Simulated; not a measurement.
All-electron atom: Fr XX in [Xe] 4f12 6s2 (not the ground configuration). Calculated with a radial shooting solver on a logarithmic mesh with Libxc functionals: scalar-relativistic Kohn-Sham, BLYP, spin-polarised, spherical densities, point nucleus; open shells are filled with parallel spins first (spin-orbit coupling, left out, can overturn this in heavy ions).

Local quantities along the radius. ELF = 1/(1 + alpha^2) is the electron localisation function; alpha = (tau - tau_W)/tau_unif compares the Pauli kinetic energy density with that of the uniform gas (summed over spins). tau is taken from the large components.

| r (bohr) | ELF | alpha |
|---|---|---|
| 0.0005785 | 1.000 | 0.01851 |
| 0.0006627 | 1.000 | 0.01909 |
| 0.0007654 | 1.000 | 0.01982 |
| 0.0008769 | 1.000 | 0.02065 |
| 0.001013 | 1.000 | 0.02169 |
| 0.00116 | 0.999 | 0.02288 |
| 0.001329 | 0.999 | 0.02431 |
| 0.001535 | 0.999 | 0.02615 |
| 0.001759 | 0.999 | 0.02829 |
| 0.002031 | 0.999 | 0.03109 |
| 0.002327 | 0.999 | 0.03439 |
| 0.002688 | 0.998 | 0.03883 |
| 0.003079 | 0.998 | 0.04421 |
| 0.003528 | 0.997 | 0.05117 |
| 0.004074 | 0.996 | 0.06094 |
| 0.004668 | 0.995 | 0.07342 |
| 0.00539 | 0.992 | 0.09166 |
| 0.006176 | 0.987 | 0.1160 |
| 0.007075 | 0.978 | 0.1507 |
| 0.008171 | 0.960 | 0.2049 |
| 0.009362 | 0.927 | 0.2813 |
| 0.01081 | 0.860 | 0.4030 |
| 0.01239 | 0.754 | 0.5719 |
| 0.01419 | 0.608 | 0.8025 |
| 0.01639 | 0.456 | 1.092 |
| 0.01878 | 0.362 | 1.328 |
| 0.02169 | 0.335 | 1.408 |
| 0.02484 | 0.380 | 1.279 |
| 0.02869 | 0.488 | 1.023 |
| 0.03287 | 0.611 | 0.7979 |
| 0.03766 | 0.704 | 0.6488 |
| 0.04349 | 0.744 | 0.5860 |
| 0.04983 | 0.721 | 0.6213 |
| 0.05755 | 0.622 | 0.7804 |
| 0.06593 | 0.474 | 1.054 |
| 0.07554 | 0.362 | 1.327 |
| 0.08724 | 0.363 | 1.326 |
| 0.09995 | 0.477 | 1.047 |
| 0.1154 | 0.633 | 0.7618 |
| 0.1322 | 0.711 | 0.6380 |
| 0.1527 | 0.682 | 0.6831 |
| 0.175 | 0.527 | 0.9476 |
| 0.2005 | 0.336 | 1.406 |
| 0.2315 | 0.305 | 1.510 |
| 0.2652 | 0.464 | 1.075 |
| 0.3063 | 0.653 | 0.7294 |
| 0.3509 | 0.711 | 0.6378 |
| 0.4021 | 0.662 | 0.7153 |
| 0.4643 | 0.516 | 0.9684 |
| 0.532 | 0.387 | 1.259 |
| 0.6144 | 0.383 | 1.268 |
| 0.7039 | 0.480 | 1.041 |
| 0.8064 | 0.504 | 0.9914 |
| 0.9314 | 0.349 | 1.364 |
| 1.067 | 0.224 | 1.862 |
| 1.232 | 0.267 | 1.658 |
| 1.412 | 0.482 | 1.037 |
| 1.63 | 0.738 | 0.5952 |
| 1.868 | 0.861 | 0.4022 |
| 2.14 | 0.902 | 0.3296 |
| 2.472 | 0.896 | 0.3401 |
| 2.832 | 0.822 | 0.4654 |

On this mesh the ELF has minima near r = 0.022, 0.076, 0.23, 0.61, 1.1 bohr, which separate the shells, and maxima near 0.043 (0.74), 0.13 (0.71), 0.35 (0.71), 0.81 (0.50), 2.1 (0.90).

The calculation behind this took 0.31 s (wall time) on one thread of Arm Neoverse V2. The host was shared with other jobs.
